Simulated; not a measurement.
Reactions of BGaH$_{4}$ (`[BH2][GaH2]`).

Calculated with an electronic-structure code (gas phase, PBE0-D4/def2-TZVP geometries, no zero-point term in ΔE). CCSD(T)/CBS adds triple-zeta CCSD(T) − MP2 to the extrapolated MP2 energy (def2 sets, frozen cores). This one scheme is used for every species. No spin–orbit coupling; open shells (•) take unrestricted orbitals. Elements past krypton have def2 core potentials. For Ga, Ge, Te outer-core shells are correlated without core-valence functions, which leaves a few kJ/mol of doubt a bond. Scalar relativity is left out up to krypton. Each species was taken in one conformer, which may not be the lowest. Close contacts that the SMILES don't draw, and that count in the energies: Ga···O 2.21 Å in `OB[NH][GaH2]`.

**Question.** Order these by ΔE at CCSD(T)/CBS, lowest first. (Estimate.)
A. `[BH2][GaH2]` + `[SiH3]N([SiH3])[Si]Cl` → `Cl[BH][GaH2]` + `[SiH]N([SiH3])[SiH3]`
B. `[BH2][GaH2]` → `[BH2]`• + `[GaH2]`•
C. `[BH2][GaH2]` + `F[SiH2]N[SiH3]` → `F[SiH2][N]([SiH3])[GaH2]` + BH₃
D. `[BH2][GaH2]` + `[SiH3]N[SiH2]Cl` → `BN([SiH3])[SiH2]Cl` + `[GaH3]`
E. `[BH2][GaH2]` + `C[SiH2]S[SiH2]F` → `C[SiH2][S][GaH2]` + `B[SiH2]F`
F. `[BH2][GaH2]` + `NC[TeH]` → `BNC[TeH]` + `[GaH3]`
G. `[BH2][GaH2]` + `S[CH2][GeH3]` → `BS[CH2][GeH3]` + `[GaH3]`
H. `[BH2][GaH2]` + `NBO` → `OB[NH][GaH2]` + BH₃

**Answer.** F (-1.76 eV), D (-1.35 eV), G (-1.22 eV), C (-0.79 eV), H (-0.52 eV), E (-0.25 eV), A (+0.52 eV), B (+3.63 eV).

Largest T1 diagnostic: 0.015, for `[GaH2]`•.

Wall times of runs on species here (3 to 12 atoms): PBE0-D4/def2-TZVP relaxation (21 runs), 2 s to 2.9 min each on 2 to 4 threads, plus one NVIDIA H100 GPU for 4 of the runs; PBE0-D4/def2-TZVP vibrational analysis (17 runs), 1.7 s to 2.8 min each on 2 to 4 threads, plus one NVIDIA H100 GPU for 3 of the runs. They ran on various AMD EPYC, Arm Neoverse and Intel Xeon processors (where recorded). Some hosts and some GPUs were shared, so the times are rough. The program was a development build.
